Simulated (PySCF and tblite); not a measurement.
The numbers below are computed, except where a source is named.
4 regioisomers of C6H8OS:

```
isomer                                                   SMILES
     A   [O:1]=[C:2]1[CH:3]=[C:4]([SH:5])[CH2:6][CH2:7][CH2:8]1
     B   [O:1]=[C:2]1[CH:3]=[CH:4][CH2:5][CH2:6][C@@H:7]1[SH:8]
     C     [O:1]=[C:2]1[CH2:3][CH2:4][CH2:5][CH:6]=[C:7]1[SH:8]
     D  [O:1]=[C:2]1[CH:3]=[CH:4][CH2:5][C@H:6]([SH:7])[CH2:8]1
```

Each isomer is a Boltzmann average at 298.15 K over at most 4 conformers: GFN2-xTB geometries, energies B3LYP/pcSseg-1 (IEF-PCM, acetonitrile) (D3(BJ) added where defined), GFN2-xTB thermal terms. Programs: PySCF with density fitting and tblite.

Question: Rank the isomers by free energy at 298.15 K.

Answer: 
| isomer | ΔG (kcal/mol) | ΔE, lowest conformer | conformers | largest weight % | rms dipole (D) |
| --- | --- | --- | --- | --- | --- |
| A | 0.0 | 0.0 | 2 | 51 | 5.71 |
| D | 4.0 | 4.4 | 4 | 44 | 4.78 |
| C | 4.1 | 3.5 | 1 | 100 | 5.01 |
| B | 5.7 | 5.8 | 4 | 42 | 5.23 |

ΔG is for one enantiomer.

The minima are those of GFN2-xTB; planar forms about aryl–S or allylic bonds may be saddles in DFT. The search found a single conformer for at least one isomer; other rotamers may be missing. The cap on conformers cut off some of the population, so the set may be incomplete.

Timing: the calculation behind this (16 atoms in its input) took 6.5 min (wall time) on one thread of Arm Neoverse V2, with a peak memory of 1 GiB. The host was shared with other jobs, which can slow a run.
